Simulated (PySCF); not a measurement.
Al2(mu-NMe2)2(H)4 (C₄H₁₆Al₂N₂), SMILES C[N](C)[AlH2].C[N](C)[AlH2] (of the two monomers; the molecule is their bridged dimer), neutral, multiplicity 1. Atoms are numbered in the order given.

```xyz
24

Al    -1.3938     0.0000     0.0036
Al     1.3938     0.0000     0.0036
N      0.0000    -1.3935    -0.0002
C      0.0000    -2.2292    -1.2130
C      0.0000    -2.2371     1.2072
H     -0.8946    -2.8756    -1.2490
H      0.8946    -2.8756    -1.2490
H      0.0000    -1.5970    -2.1126
H      0.8946    -2.8838     1.2389
H     -0.8946    -2.8838     1.2389
H      0.0000    -1.6107     2.1108
H     -2.1663     0.0000    -1.3916
H     -2.1580     0.0000     1.4033
N      0.0000     1.3935    -0.0002
C      0.0000     2.2292    -1.2130
C      0.0000     2.2371     1.2072
H      0.8946     2.8756    -1.2490
H     -0.8946     2.8756    -1.2490
H      0.0000     1.5970    -2.1126
H     -0.8946     2.8838     1.2389
H      0.8946     2.8838     1.2389
H      0.0000     1.6107     2.1108
H      2.1663     0.0000    -1.3916
H      2.1580     0.0000     1.4033
```
Charge 0, spin multiplicity 1.

Geometry optimised at ωB97X-D3(BJ)/def2-SVP. The isomer is the one that the SMILES or the coordinates give; other isomers of the formula were not compared.

Level of theory: PySCF with HF/def2-SVP.

ESP charges are fitted to the potential on shells at 1.4 to 2.0 van der Waals radii. Atomic charges (e):

```tsv
atom	meta-Löwdin	Löwdin	Mulliken	ESP fit
Al1	0.65	0.41	0.89	0.64
Al2	0.65	0.41	0.89	0.64
N3	-0.51	-0.29	-1.02	0.13
C4	-0.10	0.07	0.18	-0.40
C5	-0.10	0.07	0.18	-0.40
H6	0.07	0.01	0.04	0.12
H7	0.07	0.01	0.04	0.12
H8	0.09	0.03	0.07	0.11
H9	0.07	0.01	0.04	0.12
H10	0.07	0.01	0.04	0.12
H11	0.09	0.03	0.07	0.11
H12	-0.22	-0.19	-0.26	-0.33
H13	-0.22	-0.19	-0.26	-0.33
N14	-0.51	-0.29	-1.02	0.13
C15	-0.10	0.07	0.18	-0.40
C16	-0.10	0.07	0.18	-0.40
H17	0.07	0.01	0.04	0.12
H18	0.07	0.01	0.04	0.12
H19	0.09	0.03	0.07	0.11
H20	0.07	0.01	0.04	0.12
H21	0.07	0.01	0.04	0.12
H22	0.09	0.03	0.07	0.11
H23	-0.22	-0.19	-0.26	-0.33
H24	-0.22	-0.19	-0.26	-0.33
```
